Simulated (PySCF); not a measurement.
# How methods differ on the ionisation energy of Po⁶⁷⁺

Po⁶⁷⁺ [Ne] 3s2 3p5 (2P) → Po⁶⁸⁺ [Ne] 3s2 3p4 (3P), as a difference of total energies. Computed with PySCF 2.14 in an even-tempered Gaussian basis (17 s from 20 bohr⁻², ratio 2.5; 13 p from 26 bohr⁻², ratio 2.5; 4 d from 110 bohr⁻², ratio 2.7; 4 f from 160 bohr⁻², ratio 2.7), with the spin-free X2C one-electron Hamiltonian (Gaussian nucleus). Correlated levels: outer shells: 1s2 frozen; virtual orbitals above 40 to 60 times the deepest correlated orbital energy dropped. The calculations carry no spin-orbit coupling.

```json
{"method": "UHF", "ionisation energy (eV)": "8144.3"}
{"method": "MP2 (outer shells)", "ionisation energy (eV)": "8145.5"}
{"method": "SCS-MP2 (outer shells)", "ionisation energy (eV)": "8145.4"}
{"method": "CCSD (outer shells)", "ionisation energy (eV)": "8145.5"}
{"method": "CCSD(T) (outer shells)", "ionisation energy (eV)": "8145.5"}
```

Spin-orbit coupling is strong in these open shells (close to jj coupling). The scalar numbers leave it out and a first-order estimate fails, so it can dominate the gap to the real levels.

Breit and QED terms and the two-electron picture change are absent.

For comparison: 7950 ± 40 eV (theoretical estimate listed by NIST; NIST Atomic Spectra Database, ionization energies).
